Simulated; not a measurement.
Reactions of FGeH6NSi (`[NH2][GeH]([F])[SiH3]`).

Gas-phase electronic energies from the program, PBE0-D4/def2-TZVP geometries. CBS: MP2 limit from def2 TZ/QZ plus the TZ coupled-cluster correction, frozen cores. This one scheme is used for every species. Functionals use def2-TZVPP. Elements past krypton have def2 core potentials. For Ga, Ge, Se, Ta outer-core shells are correlated without core-valence functions, which leaves a few kJ/mol of doubt a bond. Scalar relativity is left out up to krypton. One conformer a species, not always the lowest.

```csv
reaction,CCSD(T)/CBS(def2) (eV)
`[NH2][GeH]([F])[SiH3]` + `CSB(O)F` → `OB(F)S[SiH3]` + `[CH3][GeH]([NH2])[F]`,-1.02
`[NH2][GeH]([F])[SiH3]` + `C=CN(C)C` → `C=CN(C)[SiH3]` + `[CH3][GeH]([NH2])[F]`,?
`[NH2][GeH]([F])[SiH3]` + `COB(O)F` → `COB(F)O[SiH3]` + `[NH2][GeH2][F]`,-0.79
`[NH2][GeH]([F])[SiH3]` + `ClC=[Se]` → `[SiH3]C=[Se]` + `[NH2][GeH]([F])[Cl]`,-1.17
`[NH2][GeH]([F])[SiH3]` + `C[SiH2]O` → `C[SiH2]O[SiH3]` + `[NH2][GeH2][F]`,?
`[NH2][GeH]([F])[SiH3]` + `BO[SiH2]C` → `C[SiH2]OB[SiH3]` + `[NH2][GeH2][F]`,0.38
`[NH2][GeH]([F])[SiH3]` + `[OH][Ga]([F])[F]` → `[F][Ga]([F])[O][SiH3]` + `[NH2][GeH2][F]`,?
`[NH2][GeH]([F])[SiH3]` + `COB(S)O[SiH3]` → `[SiH3]OB(S)O[SiH3]` + `[CH3][GeH]([NH2])[F]`,-1.73
`[NH2][GeH]([F])[SiH3]` + `[NH2][Ta]([NH2])(=[O])[OH]` → `[OH][GeH]([F])[SiH3]` + `[NH2][Ta]([NH2])([NH2])=[O]`,0.37
`[NH2][GeH]([F])[SiH3]` + `N[SiH](O)F` → `O[SiH](F)N[SiH3]` + `[NH2][GeH2][F]`,-0.41
```

Question: Fill in the missing values. (An estimate is asked.)

Answer: Computed: `[NH2][GeH]([F])[SiH3]` + `C=CN(C)C` → `C=CN(C)[SiH3]` + `[CH3][GeH]([NH2])[F]`: -1.07 eV; `[NH2][GeH]([F])[SiH3]` + `C[SiH2]O` → `C[SiH2]O[SiH3]` + `[NH2][GeH2][F]`: -0.97 eV; `[NH2][GeH]([F])[SiH3]` + `[OH][Ga]([F])[F]` → `[F][Ga]([F])[O][SiH3]` + `[NH2][GeH2][F]`: -0.86 eV.

Largest T1 diagnostic: 0.020, for `[NH2][Ta]([NH2])(=[O])[OH]`.

Wall-clock times of runs on species here (4 to 14 atoms): PBE0-D4/def2-TZVPP single point (25 runs), 1.1 to 7 s each on 2 to 4 threads, plus one NVIDIA H100 GPU for 2 of the runs; PBE0-D4/def2-TZVP vibrational analysis (20 runs), 33 s to 6.1 min each on 2 to 4 threads. They ran on various AMD EPYC, Arm Neoverse and Intel Xeon processors (where recorded). Some hosts and some GPUs were shared, and the program was a development build.
